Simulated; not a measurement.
All-electron atom: Cs IV in [Kr] 4d10 5s2 5p4 (the NIST ground configuration). All-electron calculation, Dirac Kohn-Sham, PBEsol, spin-unpolarised, spherical densities, point nucleus; open shells are shared between the two j in proportion to 2j + 1. Program: a radial shooting solver on a logarithmic mesh with Libxc functionals.

X-ray form factor f0, the Fourier transform of the density (f0(0) = 52):

| sin(theta)/lambda (1/angstrom) | f0 (electrons) |
|---|---|
| 0.05 | 51.325 |
| 0.1 | 49.460 |
| 0.15 | 46.802 |
| 0.2 | 43.808 |
| 0.25 | 40.831 |
| 0.3 | 38.062 |
| 0.4 | 33.302 |
| 0.5 | 29.368 |
| 0.6 | 26.049 |
| 0.8 | 21.075 |
| 1 | 17.903 |
| 1.25 | 15.171 |
| 1.5 | 12.829 |
| 2 | 8.884 |

The run behind this took 0.11 s (wall time) on one thread (processor not recorded).
